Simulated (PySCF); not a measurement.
Isotope clusters of molecular radical cations, worked from isotope masses and abundances (centroid m/z, relative intensity):

1. 153.0607 (100.0), 154.0635 (9.9), 155.0573 (5.0), 156.0599 (0.4)
2. 136.0694 (100.0), 137.0728 (6.6), 138.0749 (0.4)
3. 100.0519 (100.0), 101.0553 (5.6), 102.0567 (0.5)
4. 96.0682 (100.0), 97.0708 (6.2)
5. 171.9416 (100.0), 172.9414 (17.2), 173.9385 (47.6), 174.9383 (7.5), 175.9353 (5.9), 176.9350 (0.7), 177.9321 (0.3)
6. 156.9522 (100.0), 157.9551 (5.8), 158.9501 (97.4), 159.9531 (5.7)

Lines and terms under 0.3 % are left out. Candidates, as SMILES:
A. `s1cc(N2CCCC2)cc1`
B. `c1(Br)ncccc1`
C. `CCn1cccn1`
D. `C=COCC(C)=O`
E. `CS[Si@@H]([SiH3])[SiH2]Cl`
F. `CCC(F)(CC)C(=O)F`

Question: Match clusters and compounds, and give each formula.

Answer: 
1 = A, C8H11NS, monoisotopic mass of the neutral 153.0612 u; relative to that species, one 13C gives 8.7 % at +1, one 33S gives 0.8 % at +1, one 15N gives 0.4 % at +1 and one 34S gives 4.5 % at +2.
2 = F, C6H10F2O, monoisotopic mass of the neutral 136.0700 u; relative to that species, one 13C gives 6.5 % at +1.
3 = D, C5H8O2, monoisotopic mass of the neutral 100.0524 u; relative to that species, one 13C gives 5.4 % at +1 and one 18O gives 0.4 % at +2.
4 = C, C5H8N2, monoisotopic mass of the neutral 96.0687 u; relative to that species, one 13C gives 5.4 % at +1 and one 15N gives 0.7 % at +1.
5 = E, CH9ClSSi3, monoisotopic mass of the neutral 171.9421 u; relative to that species, one 29Si gives 15.2 % at +1, one 13C gives 1.1 % at +1, one 33S gives 0.8 % at +1, one 37Cl gives 32.0 % at +2, one 30Si gives 10.0 % at +2 and one 34S gives 4.5 % at +2.
6 = B, C5H4BrN, monoisotopic mass of the neutral 156.9527 u; relative to that species, one 13C gives 5.4 % at +1, one 15N gives 0.4 % at +1 and one 81Br gives 97.3 % at +2.

Question: Weight all lines of cluster 2 by their intensities. What mean results?

Answer: 136.139 u over all lines, faint ones too (the ion lacks one electron, 0.0005 u); standard atomic weights give 136.141 g/mol for C6H10F2O.

Question: Give the exact less the nominal mass of each, in mDa.

Answer: C8H11NS +61.2, C5H4BrN -47.3, C5H8N2 +68.7, C5H8O2 +52.4, CH9ClSSi3 -57.9, C6H10F2O +70.0 (neutral, monoisotopic).

Abundances used (%; other tables differ somewhat): 12C 98.93, 13C 1.07; 14N 99.632, 15N 0.368; 32S 94.93, 33S 0.76, 34S 4.29, 36S 0.02; 1H 99.9885, 2H 0.0115; 16O 99.757, 17O 0.038, 18O 0.205; 28Si 92.2297, 29Si 4.6832, 30Si 3.0872; 35Cl 75.78, 37Cl 24.22; 79Br 50.69, 81Br 49.31.

A cluster can't tell isomers apart.

Masses and patterns are calculated from tabulated isotope masses and abundances.

Run times: 6 timed runs behind this (inputs of 11 to 21 atoms) needed 17 s to 4.5 min of wall time each (median 1.7 min), on one thread of Arm Neoverse V1 (where recorded). Some hosts were shared with other jobs, which can slow a run.
